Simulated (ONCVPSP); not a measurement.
## Pseudopotential generation for iron (Fe): ONCV, PBE, scalar-relativistic.

Fe (Z = 26), optimised norm-conserving Vanderbilt (ONCV), made with ONCVPSP 4.0.1 (PBE, scalar-relativistic). Core [Ar], reference 3d6 (charge +2). Waves: s scattering state at 0.05 Ha: rc 1.50 bohr, ncon 4, nbas 8, qcut 3.8 1/bohr, 2 projectors, debl 0.4 Ha; p scattering state at 0.24 Ha: rc 1.35 bohr, ncon 3, nbas 7, qcut 4.9 1/bohr, local; 3d: rc 1.40 bohr, ncon 3, nbas 6, qcut 11.7 1/bohr, 1 projector. Local part: the p channel. Core correction: none.

All-electron outer shells of the reference configuration (PBE, scalar-relativistic, ld1.x):

| shell | level (eV) | outermost node (bohr) | outermost maximum (bohr) |
| --- | --- | --- | --- |
| 3d | -25.72 | – | 0.71 |

**Question.** Does this generation succeed?

**Answer.** No. ONCVPSP 4.0.1 stopped with "optimize: ERROR ps0norm > uunorm, code will stop": the continuity conditions at rc already need more norm inside rc than the all-electron wave has, so norm conservation cannot be met. It happened in the s channel.

The ONCVPSP run behind this lasted 0.36 s of wall time on one thread (processor not recorded).
